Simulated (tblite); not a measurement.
Task: Write Cartesian coordinates for InChI=1S/C4H14Si3/c1-7(5)4-2-3-6-7/h2-4,6H2,1,5H3/t7-/m1/s1 as optimised with GFN2-xTB.

Result: 
```xyz
21
C4H14Si3 angstrom
C      1.6547    1.9246    0.0000
Si     0.6695    0.3126    0.3182
Si     2.0666   -1.2645    1.3177
C      0.0232   -0.3515   -1.3773
C     -1.3273   -1.0273   -1.1479
C     -2.3117   -0.0825   -0.4585
Si    -1.5011    0.6403    1.1165
H      1.0591    2.6750   -0.5115
H      2.5355    1.7346   -0.6070
H      1.9924    2.3568    0.9370
H      2.4588   -0.8548    2.6695
H      1.4152   -2.5709    1.4522
H      3.3164   -1.5085    0.5883
H     -0.1074    0.4689   -2.0866
H      0.7101   -1.0600   -1.8424
H     -1.1818   -1.9145   -0.5234
H     -1.7451   -1.3686   -2.1009
H     -2.5675    0.7236   -1.1489
H     -3.2391   -0.6124   -0.2424
H     -2.0547    1.9776    1.3697
H     -1.8747   -0.1816    2.2772
```

Orientation and origin are arbitrary. Atoms count from 1 in this order. Si3 (SiH3 silicon) is distorted tetrahedral (angles from 106.0° to 114.2°). The 5-membered ring Si2–C4–C5–C6–Si7 has internal angles of 92.1° to 111.3°; it is puckered, 0.21 Å rms from its mean plane, widest ring torsion 55°. Si2 (four-coordinate silicon) has angles from 92.1° to 120.3°. Si7 (SiH2 silicon) has angles from 93.4° to 122.5°.

Bonds between heavy atoms (Å): C1–Si2 1.916, Si2–Si3 2.332, Si2–C4 1.932, C4–C5 1.528, C5–C6 1.529, C6–Si7 1.913, Si2–Si7 2.336.

Computed geometry: GFN2-xTB, gas phase.

Point group: C1 (no symmetry element, even within 0.4 Å). Its lowest GFN2-xTB frequency is 13 cm⁻¹, too small to tell a flat minimum from a shallow saddle. One conformer, not necessarily the lowest (C1–Si2–C4–C5 -147°, Si2–C4–C5–C6 55°, C4–C5–C6–Si7 -52°, C5–C6–Si7–Si2 24°). 2 starts were optimised and ended at 0.00 and 0.21 kcal/mol (GFN2-xTB); the lowest of these is shown.

Wall times with 21 atoms in the input: GFN2-xTB geometry optimisation, 1.3 s; GFN2-xTB harmonic vibrations run, 1.9 s. They ran on one thread of Arm Neoverse N1. The times give a sense of scale, and aren't a controlled comparison. The hosts were shared with other jobs.
